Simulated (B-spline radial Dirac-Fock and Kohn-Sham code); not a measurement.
# Compton profile of Po⁵⁸⁺

System: polonium as Po⁵⁸⁺, [Ar] 3d8.

Input of the calculation (task.json; shells as n, l, electrons):

```json
{"items": [{
  "Z": 84,
  "q": 58,
  "cfg": [[1, 0, 2], [2, 0, 2], [2, 1, 6], [3, 0, 2], [3, 1, 6], [3, 2, 8]],
  "A": 209,
  "rrms": 5.5628,
  "do": ["scatter"],
  "s": [0.0, 0.05, 0.1, 0.15, 0.2, 0.25, 0.3, 0.35, 0.4, 0.45, 0.5, 0.6, 0.7, 0.8, 0.9, 1.0, 1.1, 1.2, 1.4, 1.6, 1.8, 2.0, 2.5, 3.0, 3.5, 4.0, 5.0, 6.0],
  "pz": [0, 0.1, 0.15, 0.21, 0.32, 0.46, 0.68, 0.99, 1.5, 2.1, 3.1, 4.6, 6.7, 9.9, 14.0, 21.0, 31.0, 46.0, 67.0, 98.0, 140.0],
  "hv_scatter": [1000, 5000, 8047.8, 17479.3, 20000, 30000, 50000, 1000000]
}]}
```

Run with: `python xray_run.py task.json out`

The computed values come from a radial B-spline solver: the impulse approximation on configuration-average Dirac-Fock orbitals. pz is in atomic units of momentum; subshell profiles are per electron, for a selection of subshells; open shells are spread over both j values by their weights.

| pz | J total | J 1s1/2 | J 2p1/2 | J 3p1/2 | J 3d5/2 |
| --- | --- | --- | --- | --- | --- |
| 0 | 0.7479 | 0.00852 | 0.0147 | 0.0373 | 0.0267 |
| 0.99 | 0.7452 | 0.00852 | 0.0147 | 0.0373 | 0.0267 |
| 1.5 | 0.7417 | 0.00851 | 0.0147 | 0.0373 | 0.0267 |
| 2.1 | 0.7358 | 0.00851 | 0.0147 | 0.0373 | 0.0267 |
| 3.1 | 0.7215 | 0.00849 | 0.0147 | 0.0370 | 0.0267 |
| 4.6 | 0.6901 | 0.00846 | 0.0147 | 0.0361 | 0.0266 |
| 6.7 | 0.6282 | 0.00839 | 0.0146 | 0.0329 | 0.0263 |
| 9.9 | 0.5090 | 0.00824 | 0.0144 | 0.0241 | 0.0244 |
| 14 | 0.3582 | 0.00797 | 0.0136 | 0.0118 | 0.0189 |
| 21 | 0.1890 | 0.00735 | 0.0113 | 0.00243 | 0.00844 |
| 31 | 0.08443 | 0.00625 | 0.00713 | 0.00150 | 0.00187 |
| 46 | 0.03135 | 0.00452 | 0.00284 | 0.000892 | 0.000194 |
| 67 | 0.01114 | 0.00263 | 0.000747 | 0.000246 | 1.31e-05 |
| 98 | 0.003627 | 0.00114 | 0.000138 | 4.36e-05 | < 1e-6 |
| 140 | 0.001125 | 0.000402 | 2.48e-05 | 7.48e-06 | < 1e-6 |

J(0) = 0.7479. The 3p3/2 subshell gives the largest part, 22 %.

Mean momentum ⟨p⟩ by subshell (a.u.): 1s1/2 94.4, 2s1/2 33.8, 2p1/2 44.1, 2p3/2 37.3, 3s1/2 17.6, 3p1/2 20.9, 3p3/2 19.0, 3d3/2 22.6, 3d5/2 22.0.
